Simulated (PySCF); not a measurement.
Geometries of 3 isomers of C2H10N2Si, from PySCF 2.14.0, PBE0-D3(BJ)/def2-SVP geometry optimisation, gas phase. One conformer each, no zero-point energy, no frequencies.

Task: Which isomer lies lowest at this level?
A.
```xyz
15
angstrom
C     -1.205   -1.183   -0.830
N     -0.431   -0.202   -0.119
C     -1.207    0.700    0.692
Si     1.286   -0.319    0.082
N      1.954    1.270    0.122
H     -1.955   -0.701   -1.486
H     -0.555   -1.802   -1.467
H     -1.760   -1.867   -0.154
H     -1.753    0.183    1.508
H     -0.550    1.458    1.143
H     -1.962    1.234    0.083
H      1.718   -1.215   -1.040
H      1.770   -0.920    1.372
H      1.898    1.900   -0.669
H      2.744    1.480    0.720
```
B.
```xyz
15
angstrom
C     -2.723    0.275   -0.085
N     -1.320    0.598   -0.034
Si    -0.032   -0.461    0.407
N      1.360   -0.022   -0.512
C      2.733   -0.079   -0.079
H     -3.213    0.701   -0.979
H     -2.850   -0.817   -0.142
H     -3.294    0.618    0.799
H     -1.118    1.591   -0.067
H     -0.619   -1.827    0.189
H      0.466   -0.412    1.825
H      1.241    0.110   -1.510
H      3.299    0.819   -0.385
H      3.285   -0.961   -0.456
H      2.773   -0.122    1.020
```
C.
```xyz
15
angstrom
C     -2.258   -0.445   -0.380
C     -1.236    0.644   -0.084
N      0.073    0.411   -0.650
Si     1.394   -0.386    0.124
N      2.857    0.254   -0.527
H     -3.240   -0.205    0.059
H     -1.929   -1.414    0.027
H     -2.397   -0.572   -1.466
H     -1.122    0.752    1.008
H     -1.626    1.617   -0.439
H      0.098    0.467   -1.663
H      1.118   -0.176    1.586
H      1.543   -1.866   -0.088
H      3.689   -0.321   -0.570
H      3.084    1.238   -0.441
```

Result: C. That is `CCN[SiH2]N`, 6.4 kcal/mol below the next.

| SMILES | atoms numbered as above | E (Eh) | relative (kcal/mol) | relative (kJ/mol) | dipole (D) |
| --- | --- | --- | --- | --- | --- |
| CCN[SiH2]N | [CH3:1][CH2:2][NH:3][SiH2:4][NH2:5] | -480.69895 | 0.0 | 0.0 | 1.05 |
| CN(C)[SiH2]N | [CH3:1][N:2]([CH3:3])[SiH2:4][NH2:5] | -480.68881 | 6.4 | 26.6 | 1.06 |
| CN[SiH2]NC | [CH3:1][NH:2][SiH2:3][NH:4][CH3:5] | -480.68355 | 9.7 | 40.5 | 1.33 |

Run times: 3 timed runs behind this (PBE0-D3(BJ)/def2-SVP geometry optimisation; inputs of 15 atoms) took 53 to 70 s of wall time each, on one thread of Arm Neoverse N1 or Intel Xeon Platinum 8488C (where recorded). Some hosts were shared with other jobs, which can slow a run.
